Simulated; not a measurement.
Pulling on the Zn1–H2 bond in H2Zn (SMILES [ZnH2]) (multiplicity 1 held, fragments rigid). Energies count from the point at 1.544 Å.
Geometry at that point (charge 0, multiplicity 1):
```tsv
atom	x (Å)	y (Å)	z (Å)
Zn	0.0000	0.0000	0.0000
H	0.0000	0.0000	1.5440
H	0.0000	0.0000	-1.5440
```

R- and RO- levels are restricted; in cc, def2 and unpolarised 6-31G sets they are followed outwards from rest. U- levels take the lowest unrestricted solution at each point, which mixes spins at long bonds. Levels need not reach the same state.

Correlated levels freeze the cores.

Programs: an electronic-structure code (Gaussian basis) for Hartree–Fock, density functionals and correlated methods.

Question: One of these levels gives 137.50 kcal/mol for the energy at R = 4.941 Å. Which one is it?
A. U-B3LYP/def2-TZVPP
B. R-CCSD/def2-TZVPP
C. R-HF/def2-TZVPP
D. R-r2SCAN/def2-TZVPP

Answer: C, R-HF/def2-TZVPP. The others give 111.05 (R-r2SCAN/def2-TZVPP), 80.38 (U-B3LYP/def2-TZVPP), 88.61 (R-CCSD/def2-TZVPP). With the bond this nearly broken, CCSD on a closed-shell reference ends too high, as do the restricted mean-field levels: that is a failure of the method, not the bond's true energy.

Doubts at one or more of the structures used: a restricted determinant that unrestricted orbitals would lower (R-HF/def2-TZVPP, R-r2SCAN/def2-TZVPP, R-CCSD/def2-TZVPP); a spin-contaminated determinant (U-B3LYP/def2-TZVPP); other coupled-cluster roots lie near (R-CCSD/def2-TZVPP); T1 above 0.05 (R-CCSD/def2-TZVPP).

The program is a quantum-chemistry and plane-wave code.
